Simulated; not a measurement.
Reaction (ligand exchange at the Si–C bond): `N[CH]([SiH3])[ZnH]` + `[CH3][AlH][OH]` → `[CH3][AlH][O][SiH3]` + `N[CH2][ZnH]`

Gas-phase electronic energies from the program, PBE0-D4/def2-TZVP geometries. CBS: MP2 limit from def2 TZ/QZ plus the TZ coupled-cluster correction, frozen cores. DFT in def2-TZVPP. B3LYP here is the variant with VWN-RPA as its local correlation; programs differ in this. Scalar relativity is left out up to krypton. Each species was taken in one conformer, which may not be the lowest.

Is it downhill or uphill in electronic energy at CCSD(T)/CBS, and by how much? (Best estimate.)

The calculation gave: Downhill: ΔE = -1.17 eV.

What do these levels give: r2SCAN-D4, PBE0-D4, B3LYP-D4, ωB97X-V, B2PLYP, PBE, PBE0, CCSD/def2-TZVPP, CCSD(T)/def2-TZVPP, MP2/def2-QZVPP, SCS-MP2/def2-QZVPP, MP2/CBS(def2)? (Best estimate.)

The calculation gave: r2SCAN-D4 -1.12, PBE0-D4 -1.07, B3LYP-D4 -1.18, ωB97X-V -1.19, B2PLYP -1.23, PBE -0.99, PBE0 -1.10, CCSD/def2-TZVPP -1.25, CCSD(T)/def2-TZVPP -1.18, MP2/def2-QZVPP -1.19, SCS-MP2/def2-QZVPP -1.26, MP2/CBS(def2) -1.18 eV.

Largest T1 diagnostic among the species: 0.014.

In def2-TZVPP, CCSD(T) changes the Hartree–Fock value by +0.35 eV (the triples alone add +0.06 eV) and MP2 by +0.35 eV. The D4 term adds +0.05 eV with B3LYP and +0.03 eV with PBE0; it sums over pairs of atoms, weighted by their polarisabilities, and B3LYP, whose exchange is more repulsive, gets the larger term.

Wall times of runs on species here (8 to 11 atoms): PBE0-D4/def2-TZVPP single point (4 runs), 3.3 to 6 s each on 2 to 4 threads; PBE0-D4/def2-TZVP vibrational analysis (3 runs), 98 s to 3.6 min each on 2 threads. They ran on Arm Neoverse V1 or Arm Neoverse V2 (where recorded). Some hosts were shared, and the program was a development build.
